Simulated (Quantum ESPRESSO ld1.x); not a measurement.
Input file for ld1.x (Quantum ESPRESSO 7.5):

```
 &input
    zed=101.0,
    iswitch=1,
    rel=2,
    dft='RXC-VWN',
    config='[Xe] 4f14 5d6 6s0 6p0',
    rel_dist='energy',
    lsmall=.true.,
    prefix='ld1',
    max_out_wfc=37,
    file_charge='ld1.rho',
 /
```

It prints (banner and zero overlaps left out):

```
     Program LD1 v.7.5 starts

     --------------------------- All-electron run ----------------------------

     dirac relativistic calculation

     atomic number is101.00
     dft =RXC-VWN   lsd =0 sic =0 latt =0  beta=0.20 tr2=1.0E-14
     Exchange-correlation= RXC-VWN
                           (   3   2   0   0   0   0   0)
     mesh =2153 r(mesh) =  99.57185 a.u. xmin = -8.00 dx = 0.00800
     1 Ry =  13.60569312 eV, c = 137.03599908

     n l j   nl                  e(Ry)          e(Ha)          e(eV)
     Spin orbit split results
     1 0 0.5 1S 1( 2.00)    -10712.1909     -5356.0954   -145746.7815
     2 0 0.5 2S 1( 2.00)     -2120.2016     -1060.1008    -28846.8127
     2 1 0.5 2P 1( 2.00)     -2050.8084     -1025.4042    -27902.6704
     2 1 1.5 2P 1( 4.00)     -1605.2800      -802.6400    -21840.9477
     3 0 0.5 3S 1( 2.00)      -590.5246      -295.2623     -8034.4969
     3 1 0.5 3P 1( 2.00)      -559.4015      -279.7007     -7611.0451
     3 1 1.5 3P 1( 4.00)      -453.9182      -226.9591     -6175.8712
     4 0 0.5 4S 1( 2.00)      -196.1352       -98.0676     -2668.5557
     4 1 0.5 4P 1( 2.00)      -181.7965       -90.8983     -2473.4679
     4 1 1.5 4P 1( 4.00)      -152.6729       -76.3364     -2077.2203
     3 2 1.5 3D 1( 4.00)      -407.3207      -203.6603     -5541.8798
     3 2 2.5 3D 1( 6.00)      -387.1023      -193.5511     -5266.7946
     5 0 0.5 5S 1( 2.00)       -82.6687       -41.3343     -1124.7648
     5 1 0.5 5P 1( 2.00)       -76.5109       -38.2555     -1040.9842
     5 1 1.5 5P 1( 4.00)       -67.8444       -33.9222      -923.0697
     4 2 1.5 4D 1( 4.00)      -130.6835       -65.3417     -1778.0389
     4 2 2.5 4D 1( 6.00)      -125.4841       -62.7421     -1707.2983
     4 3 2.5 4F 1( 6.00)       -96.4612       -48.2306     -1312.4214
     4 3 3.5 4F 1( 8.00)       -94.9802       -47.4901     -1292.2713
     5 2 1.5 5D 1( 4.00)       -58.6052       -29.3026      -797.3642
     5 2 2.5 5D 1( 2.00)       -57.1199       -28.5599      -777.1555
     6 0 0.5 6S 1( 0.00)       -45.0262       -22.5131      -612.6126
     6 1 0.5 6P 1( 0.00)       -42.2145       -21.1073      -574.3580
     6 1 1.5 6P 1( 0.00)       -38.7200       -19.3600      -526.8118
     Averaged results
     1 0     1S 1( 2.00)    -10712.1909     -5356.0954   -145746.7815
     2 0     2S 1( 2.00)     -2120.2016     -1060.1008    -28846.8127
     2 1     2P 1( 6.00)     -1753.7895      -876.8948    -23861.5219
     3 0     3S 1( 2.00)      -590.5246      -295.2623     -8034.4969
     3 1     3P 1( 6.00)      -489.0793      -244.5396     -6654.2625
     4 0     4S 1( 2.00)      -196.1352       -98.0676     -2668.5557
     4 1     4P 1( 6.00)      -162.3808       -81.1904     -2209.3029
     3 2     3D 1(10.00)      -395.1896      -197.5948     -5376.8287
     5 0     5S 1( 2.00)       -82.6687       -41.3343     -1124.7648
     5 1     5P 1( 6.00)       -70.7332       -35.3666      -962.3745
     4 2     4D 1(10.00)      -127.5638       -63.7819     -1735.5945
     4 3     4F 1(14.00)       -95.6149       -47.8075     -1300.9070
     5 2     5D 1( 6.00)       -57.7140       -28.8570      -785.2390
     6 0     6S 1( 0.00)       -45.0262       -22.5131      -612.6126
     6 1     6P 1( 0.00)       -39.8848       -19.9424      -542.6605

     final scf error:  1.0E-15 reached in  33 iterations

     Etot =  -70914.957809 Ry,  -35457.478904 Ha, -964847.153777 eV

     Ekin =   92365.883954 Ry,   46182.941977 Ha, 1256701.872111 eV
     Encl = -184375.776664 Ry,  -92187.888332 Ha,-2508560.236597 eV
     Eh   =   21947.269806 Ry,   10973.634903 Ha,  298607.817864 eV
     Exc  =    -852.334905 Ry,    -426.167452 Ha,  -11596.607154 eV
```

Run on one thread of a shared host, so times are rough (Intel(R) Xeon(R) Processor @ 2.60GHz): 0.82 s of CPU time, 0.84 s wall, 33 iterations on 2153 mesh points.
